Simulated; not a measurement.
Program: an electronic-structure code. Geometries: PBE0-D4/def2-TZVP. ΔE: electronic, gas phase. CCSD(T)/CBS is the MP2 limit (def2-TZVPP, def2-QZVPP) plus CCSD(T) − MP2 in def2-TZVPP, frozen cores. This one scheme is used for every species. Functionals use def2-TZVPP. One conformer a species, not always the lowest.

Consider the cleavage of the Si–Al bond: `[SiH3][AlH][Cl]` + `O=CO` → `O=CO[SiH3]` + `[AlH2][Cl]`.

| level | ΔE (kJ/mol) | difference from CCSD(T)/CBS |
| --- | --- | --- |
| LDA (SPW92) | -48.3 | 23.8 |
| PBE-D4 | -44.7 | 27.4 |
| PBE0-D4 | -51.3 | 20.8 |
| r2SCANh-D4 | -64.6 | 7.5 |
| r2SCAN0-D4 | -65.9 | 6.2 |
| PBE-QIDH | -65.5 | 6.6 |
| BLYP | -63.2 | 8.9 |
| r2SCANh | -64.6 | 7.5 |
| CAM-B3LYP | -76.2 | -4.1 |
| LC-ωPBE | -61.8 | 10.3 |
| HF/def2-SVP | -78.8 | -6.7 |
| MP2/def2-SVP | -72.0 | 0.1 |
| CCSD(T)/def2-SVP | -64.2 | 7.9 |
| MP2/def2-TZVPP | -80.0 | -7.9 |
| CCSD/def2-TZVPP | -72.8 | -0.7 |
| HF/def2-QZVPP | -92.2 | -20.1 |
| CCSD(T)/CBS | -72.1 | 0 |

Largest T1 diagnostic among the species: 0.016.

Leaving LDA and LC-ωPBE aside and taking each functional with its dispersion term where it has one, the values, not all of them listed here, spread over 33.4 kJ/mol, from BHLYP-D4 to PBE-D4. LDA lies −4.4 kJ/mol from PBE without D4. At CCSD(T), def2-SVP lies +7.9 kJ/mol from the extrapolated value and def2-TZVPP +1.3 kJ/mol.

CCSD(T)/CBS has its own doubt, a few kJ/mol and more with outer-core shells, so smaller differences from it don't rank the levels.

Wall times of runs on species here (4 to 8 atoms): CCSD(T)/def2-SVP single point (4 runs), 0.2 to 1.9 s each; CCSD(T)/def2-QZVPP single point (2 runs), 4.3 s to 8 min each. They ran on 2 to 4 threads of various AMD EPYC and Arm Neoverse processors (where recorded). Some hosts were shared, so the times are rough. The program was a development build.
